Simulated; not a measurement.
`CC1CB1O` + `BN=C` → `BN=CC` + `OB1CC1`  (formal exchange of groups at a C–C bond)

Gas-phase electronic energies from the program, PBE0-D4/def2-TZVP geometries. CCSD(T)/CBS adds triple-zeta CCSD(T) − MP2 to the extrapolated MP2 energy (def2 sets, frozen cores). DFT in def2-TZVPP. One conformer a species, not always the lowest.

| level | ΔE (kJ/mol) |
| --- | --- |
| revPBE-D4 | -25.8 |
| ωB97X-V | -26.6 |
| revPBE | -28.2 |
| HF/def2-SVP | -26.6 |

What does CCSD(T)/CBS give? (Best estimate.)

Computed: -24.8 kJ/mol. The listed levels differ from it by -1.0, -1.8, -3.4, -1.8 kJ/mol.

Largest T1 diagnostic among the species: 0.016.

At CCSD(T), def2-SVP lies +3.5 kJ/mol from the extrapolated value and def2-TZVPP +0.6 kJ/mol. Leaving LDA and LC-ωPBE aside and taking each functional with its dispersion term where it has one, the values, not all of them listed here, spread over 3.3 kJ/mol, from B97M-V to revPBE-D4.

CCSD(T)/CBS has its own doubt, a few kJ/mol and more with outer-core shells, so smaller differences from it don't rank the levels.

Wall times of runs on species here: PBE0-D4/def2-TZVP vibrational analysis (4 runs), 37 s to 2.3 min each. They ran on 2 to 4 threads of various AMD EPYC and Arm Neoverse processors (where recorded). Some shared hosts; development build.
